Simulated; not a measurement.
Values are calculated unless marked as measured or tabulated.
These are the eigenvalues of the occupied orbitals of an atom or ion with whole-number occupations (hartree). Code: a radial shooting solver on a logarithmic mesh with Libxc functionals. Model: scalar-relativistic Kohn-Sham, r2SCAN, spin-polarised, spherical densities, finite nucleus; meta-GGA in the generalised Kohn-Sham scheme; Fermi nuclear charge, rms radius of each element as measured or else 0.836 A^(1/3) + 0.57 fm.

orbital  eigenvalue
1s up     -3527.239
1s down   -3527.236
2s up     -640.9263
2s down   -640.9261
2p up     -545.2229
2p down   -545.2217
3s up     -157.1015
3s down   -157.1008
3p up     -129.8388
3p down   -129.8377
3d up     -103.2048
3d down   -103.2038
4s up     -37.53590
4s down   -37.53386
4p up     -28.57116
4p down   -28.56911
4d up     -18.52581
4d down   -18.52345
4f up      -7.55670
4f down    -7.55399
5s up      -7.30792
5s down    -7.30170
5p up      -4.72578
5p down    -4.72188
5d up      -1.82483
5d down    -1.81654
6s up      -1.07196
6s down    -1.00914
6p up      -0.56941
6p down    -0.49970

Which element is it, and in what charge state? The configuration may be excited. Open shells, if any, are filled with parallel spins first.

Answer. Z = 85, astatine, charge +1: At+ in [Hg] 6p4. The list shows which subshells hold electrons but not how many an open one holds; the 1s level, -3527.2 hartree, gives Z - s = 84.0 by -(Z - s)^2/2, which with screening and relativity narrows Z to a few neighbours, and the depths of the outer levels then fix element, charge and occupations together.

Cost: the calculation behind this took 0.36 s of wall time on one thread (processor not recorded).
